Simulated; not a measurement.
Harmonic frequencies (cm⁻¹) at PBE0-D4/def2-TZVP from the program: 74, 144, 157, 183, 184, 220, 255, 281, 482, 660, 693, 734, 739, 793, 808, 851, 922, 1278, 1282, 1438, 1438, 1446, 1452, 2709, 3049, 3051, 3130, 3133, 3146, 3146.

Each molecule was computed in one conformer, which needn't be the lowest.

Q: Which molecule is it?
A. `C[SiH2]C(F)S`
B. `C[SiH](S)CF`
C. `C[Si](C)(F)S`
D. `C[Si](C)(O)O`

A: C.

Wall-clock times of runs on species here: PBE0-D4/def2-TZVP vibrational analysis (4 runs), 3 to 3.7 min each. They ran on 4 threads of Arm Neoverse V1 or Arm Neoverse V2 (where recorded). Some shared hosts; development build.
